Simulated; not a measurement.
The gradient vanishes at this geometry of OZr2.

```xyz
3

Zr     0.0000     0.0000    -1.8933
O      0.0000     0.0000     0.0000
Zr     0.0000     0.0000     1.8933
```
Charge 0, spin multiplicity 1.

**Question.** Minimum or saddle, according to PBE/def2-TZVP with def2 ECPs, restricted as run?

**Answer.** Saddle of order 2, 140i, 140i cm⁻¹. Modes (cm⁻¹): 140i, 140i, 289, 763. The lowest imaginary mode moves mainly the O atom, across the axis. Stepping along it and relaxing lowers the energy by 46.9 kcal/mol: the chain bends and closes into a triangle with a Zr–Zr bond, so the end has 3 bonds (1 O with 2 neighbours, 2 Zr with 2 neighbours) (that point against this one: Zr–Zr 2.42 against 3.79 Å; O–Zr 1.97 against 1.89 Å; sorted bond angles differing by up to 105°), and the point group is then C2v (minimum). Spin–orbit coupling is left out, which matters for heavy atoms. The multiplicity was held at 1; other spin states were not compared, and one may lie lower.
